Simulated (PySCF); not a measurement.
Stepwise substitution at one centre (Ge OCH3-SH). All species are isolated molecules in the gas phase. One relaxed conformer stands for each flexible species; it need not be the lowest. Strings in code marks are SMILES.

The S1 excitation (TDA) from two functionals at the same geometries (PBE0-D4/def2-SVP), both in PySCF: PBE-D3(BJ)/def2-TZVP and B3LYP-D3(BJ)/def2-TZVP. B3LYP has the VWN-RPA correlation part, as in Gaussian. Excitations are Tamm–Dancoff values on a coarser integration grid. The basis has no diffuse functions, so Rydberg states are missing or too high.

```
species                                                    B3LYP-D3(BJ)/def2-TZVP (eV)
---------------------------------------------------------  ---------------------------
0 of 4 OCH3 replaced by SH (`[O](C)[Ge]([O]C)([O]C)[O]C`)                         6.65
1 of 4 OCH3 replaced by SH                                                        5.88
2 of 4 OCH3 replaced by SH                                                        5.54
3 of 4 OCH3 replaced by SH (`C[O][Ge]([SH])([SH])[SH]`)                           4.93
4 of 4 OCH3 replaced by SH (`[SH][Ge]([SH])([SH])[SH]`)                           4.74
```

What does PBE-D3(BJ)/def2-TZVP give for each?


- 0 of 4 OCH3 replaced by SH (`[O](C)[Ge]([O]C)([O]C)[O]C`): 5.77
- 1 of 4 OCH3 replaced by SH: 5.47
- 2 of 4 OCH3 replaced by SH: 5.07
- 3 of 4 OCH3 replaced by SH (`C[O][Ge]([SH])([SH])[SH]`): 4.47
- 4 of 4 OCH3 replaced by SH (`[SH][Ge]([SH])([SH])[SH]`): 4.25
Over these rows, drawn at random from the members with no instability flagged (it was tested for open shells, ions and some series alone), PBE minus B3LYP-D3(BJ): mean -0.54 eV, from -0.88 eV to -0.41 eV.
